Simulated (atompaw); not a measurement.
Pseudopotential generation for cadmium: PAW (atompaw), LDA (PW92), scalar-relativistic.

atompaw 4.2.0.5 was run on this input:

```
Cd 48
LDA-PW scalarrelativistic loggrid 1500 logderivrange -10 5 376
5 5 4 0 0 0
5 1 0
0 0 0
c
c
c
v
v
c
c
v
v
c
v
2
1.45 1.25 1.10 1.00
n
n
y
2.8
n
custom rrkj gramschmidtortho sinc
3 0 troulliermartins
1.45
1.45
1.45
1.45
1.45
1.45
PWSCFOUT
UPFDX 0.0125d0 UPFXMIN -7.d0 UPFZMESH 48.d0
END
```

Command:

```bash
atompaw < Cd.input > Cd.log
```

Resulting log (summary file):

```
[... start of the log left out ...]
   Valence                  :     -595.93644375289477

 PAW parameters:
       lmax =            2
         rc =    1.4549840025107905
        irc =         1038
   rc_shape =    1.2555010962076922
    rc_vloc =    1.1023235862383900
    rc_core =    1.0020032841674189
   Vloc: Norm-conserving Troullier-Martins with l= 3;e=   0.0000E+00
   Projector type: RRKJ pseudization + Gram-Schmidt ortho.
   Sinc^2 compensation charge shape zeroed at   1.2555E+00

 Number of basis functions     6
 No.   n  nodes  l      Energy         Cp coeff         Occ
  1    4    3    0   -0.7779443E+01  0.1000000E+01  0.2000000E+01
  2    5    4    0   -0.4376894E+00 -0.1504900E-01  0.2000000E+01
  3    4    2    1   -0.4923593E+01  0.1000000E+01  0.6000000E+01
  4    5    3    1   -0.9743450E-01 -0.1413010E+00  0.0000000E+00
  5    4    1    2   -0.8745274E+00  0.1000000E+01  0.1000000E+02
  6  999    2    2    0.2800000E+01 -0.2219497E+00  0.0000000E+00

 Eigenvalues of overlap operator (in the basis of projectors):
    1       -4.01300854E-01
    2        6.96490314E-02
    3        1.06548588E-01
    4        1.00711139E+01
    5        1.32113712E+01
    6        1.89638755E+01

The overlap operator has at least one negative eigenvalue!
It might be not positive definite...
Program is stopping.
This probably means that your projectors are too similar
or that your PAW basis is incomplete.
Advice: try to change your input parameters (f.i. : reference energies).
```

The run stopped because the overlap operator built from these waves and projectors is not positive definite.

The run took about 4.7 s on one core of a shared server CPU.
